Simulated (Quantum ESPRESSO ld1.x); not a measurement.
Fractional charge and spin in the 6s shell of mendelevium: the spin-up occupation runs from 0 to 1 and the spin-down occupation from 0 to 1; the fullest corner is Md3+, [Xe] 4f14 5d10 5f(up 6, down 6) 6p6 6s(up 1, down 1). All-electron calculation, scalar-relativistic Kohn-Sham, LDA (Slater exchange, Perdew-Wang correlation), spin-polarised, spherical densities, point nucleus. Program: ld1.x of Quantum ESPRESSO 7.5. Energy (eV) minus the two flat planes that join the four corners (they meet along the diagonal where the two added fractions sum to one electron); zero is where a piecewise linear energy would lie.

\begin{tabular}{lrrr}
down \ up & 0 & 0.5 & 1 \\ \hline
0 & 0.000 & -2.004 & 0.000 \\
0.5 & -2.004 & 0.180 & -1.919 \\
1 & 0.000 & -1.919 & 0.000 \\
\end{tabular}

Corners above the fullest one (they belong to Md4+ and the next ion): (up 1, down 0) 99.906 eV, (up 0, down 1) 99.906 eV, (up 0, down 0) 216.23 eV. With half an added electron in each spin the energy lies 0.180 eV from the planes, and with half an added electron in spin up alone -2.004 eV. The planes are only a guide here: the flat-plane condition holds for ground states with one frontier orbital, while this shell lies below other occupied shells, so the corners above the fullest one are inner-hole states and not the ground states of those ions.

Timing: 6 timed runs behind this needed 1.8 to 2.6 s of wall time each (median 2.1 s), on one thread (processor not recorded).
